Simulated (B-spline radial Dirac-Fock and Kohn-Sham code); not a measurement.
## Lr⁺: non-radiative channels of the N6 vacancy

System: the Lr⁺ ion, configuration [Rn] 5f14 7s2.

Method: a relativistic independent-particle model: LDA orbitals of the hole state, radiative multipoles to third order, Auger rates from the Coulomb interaction with a continuum orbital, Dirac-Fock energies. Computed with a radial atomic solver. Kinetic energies are configuration averages from the vacuum level; the two-hole energies are estimated from single-hole states.

```
transition  kinetic energy (eV)  width (meV)  share (%)
   N6-O2O5                54.62         37.6        3.6
   N6-O1O6                116.5         82.3        7.8
   N6-O3O4                154.3         42.1        4.0
   N6-O3O5                173.3         28.7        2.7
   N6-O2O6                207.6         77.4        7.3
   N6-O3O6                323.5          116       10.9
   N6-O4O6                458.6          103        9.7
   N6-O5O6                474.3          155       14.6
   N6-O6O6                626.0         92.3        8.7
   N6-O6O7                628.2          150       14.2
```

The listed channels hold 84 % of the non-radiative rate. Summed by principal shells, of 1.06 eV in all: NOO 92.6 %, NOP 7.1 %, NOQ 0.3 %.
